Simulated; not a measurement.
Results of a calculation; reference values are marked as such.
Exchange energies: the exact (Fock) value of the Kohn-Sham orbitals and density-functional approximations, as 100 (|E| - |E exact|)/|E exact|, negative where the magnitude is too small. Species: Rn3+ [Hg] 6p3; Ac3+ [Rn]; As3+ [Ar] 3d10 4s2; Ar15+ [He] 2s1. Level of theory: non-relativistic Kohn-Sham, PBE, spin-polarised, spherical densities, point nucleus (a radial shooting solver on a logarithmic mesh with Libxc functionals). Every spin shell is full or empty, so the densities are truly spherical. Functionals are evaluated on that one density, not self-consistently.

functional           Rn3+      Ac3+      As3+     Ar15+
exact (hartree)  -386.539  -407.933  -80.4798  -12.6094
LDA                 -3.72     -3.68     -5.63    -13.20
B88                 +0.03     +0.02     +0.21     -0.39
PBE                 -0.38     -0.38     -0.27     -1.37
RPBE                -0.26     -0.28     +0.02     +0.19
PW91                +0.01     0.00     +0.16     -1.06
PW86                -0.45     -0.47     +0.25     +0.33
AM05                -3.54     -3.50     -5.13    -10.33
SCAN                +0.02     0.00     +0.33     -0.22

Run times: 4 timed runs behind this needed 0.12 to 0.44 s of wall time each, on one thread (processor not recorded).
